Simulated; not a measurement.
A set of 12 reactions (redistribution), with CCSD(T)/CBS values in kJ/mol:

```csv
reaction,ΔE
`[F][Hf]([Cl])([Cl])[Cl]` + `[NH2][Mo]([NH2])(=[S])=[S]` → `[NH2][Hf]([Cl])([Cl])[Cl]` + `[NH2][Mo]([F])(=[S])=[S]`,50.4
`O[SiH2]I` + `F[B](F)[AlH2]` → `O[SiH2]B(F)F` + `[AlH2][I]`,-67.7
`[F][Al]([F])[SH]` + `F[SiH](Cl)Cl` → `[F][Al]([SH])[Cl]` + `F[SiH](F)Cl`,-30.6
`[BH2][Zn][S][SiH3]` + `C[CH](C)[GeH3]` → `B[CH](C)[GeH3]` + `[CH3][Zn][S][SiH3]`,-68.6
`C[Si](F)(F)[SiH3]` + `CC(=O)O[SiH2]F` → `O=C([SiH3])O[SiH2]F` + `C[Si](C)(F)F`,-20.6
`O[Si](O)(F)[SeH]` + `C[SiH]1[NH][AlH]1` → `[SeH][SiH]1[NH][AlH]1` + `C[Si](O)(O)F`,-32.2
`C[SiH2][SiH](O)Cl` + `Cl[SiH2][NH][GeH3]` → `C[SiH2]N[SiH2]Cl` + `O[SiH](Cl)[GeH3]`,-64.2
`CB([SeH])[SeH]` + `CB(C)Cl` → `CB(C)[SeH]` + `CB(Cl)[SeH]`,1.3
`[O]1[SiH2][GeH2]1` + `N[SiH2][S][GeH3]` → `[NH2][GeH]1[O][SiH2]1` + `[SiH3][S][GeH3]`,41.3
`B[SiH](F)Br` + `C[CH2][Ga]([OH])[F]` → `[BH2][Ga]([OH])[F]` + `CC[SiH](F)Br`,-40.1
`[CH3][GeH]([F])[SH]` + `COB(S)O[SiH3]` → `C[O][GeH]([F])[SH]` + `CB(S)O[SiH3]`,79.3
`O[SiH](O)F` + `O[SiH](O)[O][GeH3]` → `O[SiH](F)[O][GeH3]` + `O[SiH](O)O`,-2.8
```

Program: an electronic-structure code. Geometries: PBE0-D4/def2-TZVP. ΔE: electronic, gas phase. CCSD(T)/CBS is the MP2 limit (def2-TZVPP, def2-QZVPP) plus CCSD(T) − MP2 in def2-TZVPP, frozen cores. This one scheme is used for every species. Functionals use def2-TZVPP. B3LYP here is the variant with VWN-RPA as its local correlation; programs differ in this. def2 core potentials past Kr. For Br, Ga, Ge, Hf, I, Mo, Se outer-core shells are correlated without core-valence functions, which leaves a few kJ/mol of doubt a bond. Scalar relativity is left out up to krypton. Each species was taken in one conformer, which may not be the lowest. Close contacts that the SMILES don't draw, and that count in the energies: Br···B 2.66 Å in `B[SiH](F)Br`.

**Question.** Give the mean, mean absolute and largest difference (level minus CCSD(T)/CBS, kJ/mol) for: PBE-D4, PBE0-D4, B3LYP-D4, ωB97X-V, ωB97M-V, B2PLYP, PBE, r2SCAN, PBE0, CCSD(T)/def2-TZVPP, MP2/def2-QZVPP, SCS-MP2/def2-QZVPP, HF/CBS(def2), MP2/CBS(def2). (An estimate is asked.)

**Answer.** Computed: 
```tsv
level	mean	mean absolute	largest
PBE-D4	2.3	4.7	15.7
PBE0-D4	1.7	2.3	12.3
B3LYP-D4	0.3	0.8	2.2
ωB97X-V	0.4	2.4	6.2
ωB97M-V	-0.7	1.6	-4.3
B2PLYP	-0.9	0.9	-2.7
PBE	2.0	4.7	15.4
r2SCAN	-0.4	2.5	6.7
PBE0	1.4	2.3	12.5
CCSD(T)/def2-TZVPP	-0.3	1.0	3.4
MP2/def2-QZVPP	-1.0	2.0	-9.3
SCS-MP2/def2-QZVPP	-1.0	1.5	-4.7
HF/CBS(def2)	-1.6	6.3	-27.4
MP2/CBS(def2)	-0.9	2.0	-8.7
```

The largest T1 diagnostic in the set is 0.025, for `[NH2][Mo]([NH2])(=[S])=[S]` (customary mark 0.02).

CCSD(T)/CBS is a level of theory with its own doubt, and the functionals carry their triple-zeta basis error, so these figures describe this set and don't rank the functionals.

Wall times of runs on species here (4 to 14 atoms): PBE-D4/def2-TZVPP single point (48 runs), 0.6 to 12 s each on 2 to 4 threads, plus one NVIDIA H100 GPU for one of the runs; CCSD(T)/def2-QZVPP single point (3 runs), 5.5 to 20 s each on 2 to 4 threads, plus one NVIDIA H100 GPU for 2 of the runs; MP2/def2-QZVPP single point (43 runs), 4.9 to 70 s each on 2 to 4 threads, plus one NVIDIA H100 GPU for 6 of the runs; PBE0-D4/def2-TZVP vibrational analysis (40 runs), 4.3 s to 12 min each on 2 to 4 threads, plus one NVIDIA H100 GPU for one of the runs. They ran on various AMD EPYC, Arm Neoverse and Intel Xeon processors (where recorded). Some hosts and some GPUs were shared, so the times are rough. The program was a development build.
